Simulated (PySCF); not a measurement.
PySCF input (CCSD(T)/cc-pVDZ):

```python
from pyscf import gto, scf, mp, cc as ccmod

mol = gto.M(
    atom='''
    Si   -0.01469801   -0.50408292   -0.01115471
    O    -0.14847962    1.01906834    0.01640263
    H     1.39360918   -1.09538579    0.02494486
    ''',
    basis='cc-pvdz',
    charge=0,
    spin=1,
    verbose=4,
)

mf = scf.UHF(mol)
mf.conv_tol = 1e-10
mf.max_cycle = 100
mf.kernel()
mo, _, stable, _ = mf.stability(return_status=True)
if not stable:
    mf.kernel(mf.make_rdm1(mo, mf.mo_occ))
mp2 = mp.MP2(mf, frozen=6).run()
cc = ccmod.CCSD(mf, frozen=6)
cc.max_cycle = 100
cc.kernel()
et = cc.ccsd_t()
print(f'E(CCSD(T)) = {cc.e_tot + et:.9f}')
```

Output:

```
PySCF version 2.14.0

[INPUT] verbose = 4
[INPUT] num. atoms = 3
[INPUT] num. electrons = 23
[INPUT] charge = 0
[INPUT] spin (= nelec alpha-beta = 2S) = 1
[INPUT] symmetry False subgroup None
[INPUT] Mole.unit = angstrom
[INPUT] Symbol           X                Y                Z      unit          X                Y                Z       unit  Magmom
[INPUT]  1 Si    -0.014698010000  -0.504082920000  -0.011154710000 AA   -0.027775213476  -0.952578662871  -0.021079346899 Bohr   0.0
[INPUT]  2 O     -0.148479620000   1.019068340000   0.016402630000 AA   -0.280585816879   1.925760064815   0.030996478423 Bohr   0.0
[INPUT]  3 H      1.393609180000  -1.095385790000   0.024944860000 AA    2.633539674880  -2.069979143840   0.047138953616 Bohr   0.0

nuclear repulsion = 45.2224479179205
number of shells = 13
number of NR pGTOs = 74
number of NR cGTOs = 37
basis = cc-pvdz
ecp = {}

******** <class 'pyscf.scf.uhf.UHF'> ********
method = UHF
initial guess = minao
damping factor = 0
level_shift factor = 0
DIIS = <class 'pyscf.scf.diis.CDIIS'>
diis_start_cycle = 1
diis_space = 8
diis_damp = 0
SCF conv_tol = 1e-10
SCF conv_tol_grad = None
SCF max_cycles = 100
direct_scf = True
direct_scf_tol = 1e-13
number electrons alpha = 12  beta = 11
Set gradient conv threshold to 1e-05
init E= -364.158152557362
  alpha nocc = 12  HOMO = -0.161358576384059  LUMO = -0.020825732410374
  beta  nocc = 11  HOMO = -0.467052327249266  LUMO = -0.161358576384059

WARN: HOMO -0.161358576384059 >= LUMO -0.161358576384059

cycle= 1 E= -364.155427223411  delta_E= 0.00273  |g|= 0.546  |ddm|= 1.18
  alpha nocc = 12  HOMO = -0.253882578231821  LUMO = 0.0492175580856551
  beta  nocc = 11  HOMO = -0.282865095492546  LUMO = -0.0344332245740087
  HOMO = -0.253882578232  LUMO = -0.034433224574  gap/eV = 5.97152
cycle= 2 E= -364.145531893667  delta_E= 0.0099  |g|= 0.629  |ddm|= 0.827
  alpha nocc = 12  HOMO = -0.375110298521345  LUMO = 0.0488628559954081
  beta  nocc = 11  HOMO = -0.438432621044179  LUMO = -0.0249246089956916
  HOMO = -0.375110298521  LUMO = -0.0249246089957  gap/eV = 9.52904
cycle= 3 E= -364.312612998245  delta_E= -0.167  |g|= 0.0422  |ddm|= 0.429
  alpha nocc = 12  HOMO = -0.379628433632403  LUMO = 0.0648005375463994
  beta  nocc = 11  HOMO = -0.436251319830432  LUMO = 0.00266292967465853
  HOMO = -0.379628433632  LUMO = 0.00266292967466  gap/eV = 10.40268
cycle= 4 E= -364.315169340649  delta_E= -0.00256  |g|= 0.0148  |ddm|= 0.0848
  alpha nocc = 12  HOMO = -0.38473051334444  LUMO = 0.0636619005412808
  beta  nocc = 11  HOMO = -0.435085183691516  LUMO = 0.00598927749751255
  HOMO = -0.384730513344  LUMO = 0.00598927749751  gap/eV = 10.63203
cycle= 5 E= -364.315579156102  delta_E= -0.00041  |g|= 0.0053  |ddm|= 0.0386
  alpha nocc = 12  HOMO = -0.385920999493177  LUMO = 0.0633522505230286
  beta  nocc = 11  HOMO = -0.433310287108448  LUMO = 0.00676127925785686
  HOMO = -0.385920999493  LUMO = 0.00676127925786  gap/eV = 10.68543
cycle= 6 E= -364.315650533443  delta_E= -7.14e-05  |g|= 0.00292  |ddm|= 0.0146
  alpha nocc = 12  HOMO = -0.386135298937224  LUMO = 0.0634299605048354
  beta  nocc = 11  HOMO = -0.432834001228238  LUMO = 0.00712805777320202
  HOMO = -0.386135298937  LUMO = 0.0071280577732  gap/eV = 10.70124
cycle= 7 E= -364.315681258211  delta_E= -3.07e-05  |g|= 0.00199  |ddm|= 0.00859
  alpha nocc = 12  HOMO = -0.385886628259443  LUMO = 0.0634514797475236
  beta  nocc = 11  HOMO = -0.43176391826904  LUMO = 0.0073714062060537
  HOMO = -0.385886628259  LUMO = 0.00737140620605  gap/eV = 10.70110
cycle= 8 E= -364.315705381687  delta_E= -2.41e-05  |g|= 0.00143  |ddm|= 0.00875
  alpha nocc = 12  HOMO = -0.385788077968532  LUMO = 0.0632805828650622
  beta  nocc = 11  HOMO = -0.430367317646504  LUMO = 0.00743816314099632
  HOMO = -0.385788077969  LUMO = 0.007438163141  gap/eV = 10.70023
cycle= 9 E= -364.315725600917  delta_E= -2.02e-05  |g|= 0.00109  |ddm|= 0.0096
  alpha nocc = 12  HOMO = -0.385612803580933  LUMO = 0.0632155026421719
  beta  nocc = 11  HOMO = -0.428773733589071  LUMO = 0.00774729686557585
  HOMO = -0.385612803581  LUMO = 0.00774729686558  gap/eV = 10.70387
cycle= 10 E= -364.315740157722  delta_E= -1.46e-05  |g|= 0.000776  |ddm|= 0.00995
  alpha nocc = 12  HOMO = -0.385561226497117  LUMO = 0.0631301465079033
  beta  nocc = 11  HOMO = -0.427717759730144  LUMO = 0.00790478690432828
  HOMO = -0.385561226497  LUMO = 0.00790478690433  gap/eV = 10.70676
cycle= 11 E= -364.315747317691  delta_E= -7.16e-06  |g|= 0.000515  |ddm|= 0.00743
  alpha nocc = 12  HOMO = -0.385533168371664  LUMO = 0.0630898760542951
  beta  nocc = 11  HOMO = -0.42699334868072  LUMO = 0.00797740965165916
  HOMO = -0.385533168372  LUMO = 0.00797740965166  gap/eV = 10.70797
cycle= 12 E= -364.315750779668  delta_E= -3.46e-06  |g|= 0.000257  |ddm|= 0.00648
  alpha nocc = 12  HOMO = -0.385508544970719  LUMO = 0.0631120488392312
  beta  nocc = 11  HOMO = -0.426791520201007  LUMO = 0.00799569689852486
  HOMO = -0.385508544971  LUMO = 0.00799569689852  gap/eV = 10.70780
cycle= 13 E= -364.315751372822  delta_E= -5.93e-07  |g|= 0.000144  |ddm|= 0.00263
  alpha nocc = 12  HOMO = -0.385499414178163  LUMO = 0.063133936248819
  beta  nocc = 11  HOMO = -0.426762012194693  LUMO = 0.00799417894120324
  HOMO = -0.385499414178  LUMO = 0.0079941789412  gap/eV = 10.70751
cycle= 14 E= -364.315751476603  delta_E= -1.04e-07  |g|= 8.12e-05  |ddm|= 0.000692
  alpha nocc = 12  HOMO = -0.385508328676414  LUMO = 0.0631421560320748
  beta  nocc = 11  HOMO = -0.426782391413138  LUMO = 0.00799681464016322
  HOMO = -0.385508328676  LUMO = 0.00799681464016  gap/eV = 10.70782
cycle= 15 E= -364.315751515023  delta_E= -3.84e-08  |g|= 4.24e-05  |ddm|= 0.000523
  alpha nocc = 12  HOMO = -0.38550902935297  LUMO = 0.0631482120970004
  beta  nocc = 11  HOMO = -0.426801068473121  LUMO = 0.00799436558744393
  HOMO = -0.385509029353  LUMO = 0.00799436558744  gap/eV = 10.70777
cycle= 16 E= -364.315751522654  delta_E= -7.63e-09  |g|= 1.84e-05  |ddm|= 0.000221
  alpha nocc = 12  HOMO = -0.385507672772921  LUMO = 0.0631485424284755
  beta  nocc = 11  HOMO = -0.426808005382799  LUMO = 0.00799319375175722
  HOMO = -0.385507672773  LUMO = 0.00799319375176  gap/eV = 10.70770
cycle= 17 E= -364.315751523851  delta_E= -1.2e-09  |g|= 6.86e-06  |ddm|= 8.36e-05
  alpha nocc = 12  HOMO = -0.38550679312865  LUMO = 0.0631491003331401
  beta  nocc = 11  HOMO = -0.426811269660203  LUMO = 0.00799285210082612
  HOMO = -0.385506793129  LUMO = 0.00799285210083  gap/eV = 10.70767
cycle= 18 E= -364.315751523997  delta_E= -1.46e-10  |g|= 3.16e-06  |ddm|= 2.43e-05
  alpha nocc = 12  HOMO = -0.385506970155924  LUMO = 0.0631491676283051
  beta  nocc = 11  HOMO = -0.426813647556206  LUMO = 0.00799300725502849
  HOMO = -0.385506970156  LUMO = 0.00799300725503  gap/eV = 10.70768
cycle= 19 E= -364.315751524037  delta_E= -4e-11  |g|= 1.66e-06  |ddm|= 1.19e-05
  alpha nocc = 12  HOMO = -0.38550707398519  LUMO = 0.0631492242500871
  beta  nocc = 11  HOMO = -0.426814104035213  LUMO = 0.00799300967272165
  HOMO = -0.385507073985  LUMO = 0.00799300967272  gap/eV = 10.70768
Extra cycle  E= -364.315751524045  delta_E= -7.73e-12  |g|= 1.4e-06  |ddm|= 2.75e-06
converged SCF energy = -364.315751524045  <S^2> = 0.77672423  2S+1 = 2.026548
uhf_internal: lowest eigs of H = [0.07148477 0.13307358 0.16053763]
<class 'pyscf.scf.uhf.UHF'> wavefunction is stable in the internal stability analysis

******** <class 'pyscf.mp.ump2.UMP2'> ********
nocc = (np.int64(6), np.int64(5)), nmo = (31, 31)
frozen orbitals 6
E(UMP2) = -364.589062978072  E_corr = -0.273311454026959
E(SCS-UMP2) = -364.582290786187  E_corr = -0.266539262142733
E_corr(same-spin) = -0.0708859415649442
E_corr(oppo-spin) = -0.202425512462015

******** <class 'pyscf.cc.uccsd.UCCSD'> ********
CC2 = 0
CCSD nocc = (np.int64(6), np.int64(5)), nmo = (31, 31)
frozen orbitals 6
max_cycle = 100
direct = 0
conv_tol = 1e-07
conv_tol_normt = 1e-06
diis_space = 6
diis_start_cycle = 0
diis_start_energy_diff = 1e+09
Init t2, MP2 energy = -0.2733114574871
Init E_corr(UCCSD) = -0.273311457490174
cycle = 1  E_corr(UCCSD) = -0.26618486448384  dE = 0.00712659301  norm(t1,t2) = 0.129823
cycle = 2  E_corr(UCCSD) = -0.282165507199442  dE = -0.0159806427  norm(t1,t2) = 0.0504656
cycle = 3  E_corr(UCCSD) = -0.281068662710551  dE = 0.00109684449  norm(t1,t2) = 0.0406981
cycle = 4  E_corr(UCCSD) = -0.284143446339946  dE = -0.00307478363  norm(t1,t2) = 0.0166557
cycle = 5  E_corr(UCCSD) = -0.284358602016109  dE = -0.000215155676  norm(t1,t2) = 0.0041318
cycle = 6  E_corr(UCCSD) = -0.284096297161564  dE = 0.000262304855  norm(t1,t2) = 0.00221863
cycle = 7  E_corr(UCCSD) = -0.284126529960463  dE = -3.02327989e-05  norm(t1,t2) = 0.00120818
cycle = 8  E_corr(UCCSD) = -0.284175541985593  dE = -4.90120251e-05  norm(t1,t2) = 0.000580919
cycle = 9  E_corr(UCCSD) = -0.284159506348103  dE = 1.60356375e-05  norm(t1,t2) = 0.000311905
cycle = 10  E_corr(UCCSD) = -0.284160485506167  dE = -9.79158064e-07  norm(t1,t2) = 0.000144994
cycle = 11  E_corr(UCCSD) = -0.284159421578511  dE = 1.06392766e-06  norm(t1,t2) = 5.91915e-05
cycle = 12  E_corr(UCCSD) = -0.284158214891559  dE = 1.20668695e-06  norm(t1,t2) = 3.06625e-05
cycle = 13  E_corr(UCCSD) = -0.284158469981676  dE = -2.55090117e-07  norm(t1,t2) = 1.7288e-05
cycle = 14  E_corr(UCCSD) = -0.284157904191877  dE = 5.65789799e-07  norm(t1,t2) = 9.03941e-06
cycle = 15  E_corr(UCCSD) = -0.284158051802184  dE = -1.47610307e-07  norm(t1,t2) = 5.14961e-06
cycle = 16  E_corr(UCCSD) = -0.284158018591257  dE = 3.32109272e-08  norm(t1,t2) = 2.89864e-06
cycle = 17  E_corr(UCCSD) = -0.284157966346075  dE = 5.22451813e-08  norm(t1,t2) = 1.74955e-06
cycle = 18  E_corr(UCCSD) = -0.284157950026464  dE = 1.63196113e-08  norm(t1,t2) = 8.67312e-07
UCCSD converged
E(UCCSD) = -364.5999094740711  E_corr = -0.2841579500264639
UCCSD(T) correction = -0.0112295285634041
E(CCSD(T)) = -364.611139003
```

It need not be the lowest isomer of its formula.
